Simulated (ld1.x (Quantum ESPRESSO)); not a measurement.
# Building the RRKJ potential for rhenium (Re) (PBEsol, scalar-relativistic).

* Element: Re (Z = 75)
* Generator: ld1.x (Quantum ESPRESSO) 7.5
* Type: norm-conserving RRKJ (Kleinman–Bylander form)
* Functional: PBEsol
* Relativity: scalar-relativistic
* Frozen core: [Kr] 4d10 4f14 5s2
* Valence charge: 13
* Reference configuration: 5p6 5d5 6s2 6p0
* Partial waves: 6s (bound): rc 2.15 bohr; 5p (bound): rc 1.60 bohr; 5d (bound): rc 1.95 bohr
* Local potential: the d channel
* Core correction: a·sin(br)/r model core inside 1.25 bohr
* rho0: 0.001

All-electron outer shells of the reference configuration (PBEsol, scalar-relativistic, ld1.x):

| shell | level (eV) | outermost node (bohr) | outermost maximum (bohr) |
| --- | --- | --- | --- |
| 5s | -85.29 | 0.52 | 0.93 |
| 5p | -47.03 | 0.56 | 1.06 |
| 4f | -42.34 | – | 0.41 |
| 6s | -5.98 | 1.24 | 2.57 |
| 5d | -5.40 | 0.62 | 1.43 |
| 6p | -1.29 | 1.48 | 3.61 |

(1) Is a potential produced?

## Answers

(1) No. ld1.x (Quantum ESPRESSO) 7.5 stopped with "compute_chi: n is too large": the Bessel-function wave could not be built (negative determinant in compute_phi), and the routine for χ then failed on it.

The calculation behind this lasted 0.7 s of wall time on one thread (processor not recorded).
